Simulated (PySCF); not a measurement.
3-silylpropylsilane (C3H12Si2), SMILES [SiH3]CCC[SiH3].

Geometry: ωB97X-D3(BJ)/def2-SVP. The values are those of a single conformer.

Two levels are set side by side: PBE/def2-TZVP (PySCF) and CAM-B3LYP/def2-TZVP (PySCF). Same geometry, gas phase. Differences are taken from unrounded values.

| quantity | CAM-B3LYP |
|---|---|
| orbital gap (eV) | 11.17 |
| highest occupied level (eV) | -9.78 |
| lowest empty level (eV) | 1.39 |
| dipole moment (D) | 1.00 |
| mean polarisability (bohr³) | 89.3 |

### Question
What does PBE give, and how far is it from CAM-B3LYP? (Estimate from the structure and the level; the computed values follow.)

### Answer

| quantity | PBE | PBE minus CAM-B3LYP |
|---|---|---|
| orbital gap (eV) | 6.81 | -4.36 |
| highest occupied level (eV) | -7.13 | 2.65 |
| lowest empty level (eV) | -0.32 | -1.71 |
| dipole moment (D) | 1.09 | 0.09 |
| mean polarisability (bohr³) | 93.7 | 4.4 |

Without exact exchange PBE keeps part of each electron's self-repulsion, which lifts occupied levels and narrows the gap. PBE's more diffuse valence density responds more strongly to a field. Differences between two approximate levels are no errors against the true value.

Rough cost on one machine, each run with all the roots and properties that it gave: CAM-B3LYP against PBE within a factor of 2.
